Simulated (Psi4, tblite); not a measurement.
Approach curve of the dimer C2H7Al ··· CO (SMILES [CH3][AlH][CH3] and [C-]#[O+]). Monomers: optimised at B3LYP-D3(BJ) (def2-TZVP), held rigid. Orientation: a higher rigid-body minimum at GFN2-xTB. The monomers approach along the line of their centres of mass (distance R); nothing else relaxes.

Geometry at R = 2.74 Å (first 10 atoms: monomer A):
```
12

Al     0.5832    -0.1575    -0.4610
C     -0.4205    -1.6105     0.3871
H     -0.0922    -2.6028     0.0727
H     -1.4907    -1.5267     0.1717
H     -0.3261    -1.5600     1.4772
C      0.0773     1.7032    -0.1152
H      0.7468     2.4268    -0.5838
H      0.0558     1.9117     0.9594
H     -0.9352     1.9024    -0.4827
H      1.8016    -0.4867    -1.4254
C      0.1222    -0.9430    -2.2091
O      0.1562    -1.9794    -2.6450
```

Computed with: GFN2-xTB (tblite); HF/aug-cc-pVTZ, counterpoise-corrected (Psi4); wB97M-V/def2-TZVP, counterpoise-corrected (Psi4).

Interaction energies in kJ/mol:

```
R / Å  GFN2-xTB  HF/aug-cc-pVTZ
-----  --------  --------------
2.54      -8.36          201.39
2.74     -66.59          109.25
2.98     -72.25           62.21
3.18     -60.99           42.58
3.42     -44.74           27.26
3.71     -28.74           14.81
4.21     -12.11            3.81
4.97      -2.50           -0.20
5.95      -0.01           -0.32
7.27       0.25           -0.10
```

Task: What does wB97M-V/def2-TZVP give at the same points?

Result: 2.54: 120.65; 2.74: 46.00; 2.98: 14.85; 3.18: 5.83; 3.42: 0.69; 3.71: -2.77; 4.21: -4.58; 4.97: -2.90; 5.95: -1.09; 7.27: -0.29 (kJ/mol).
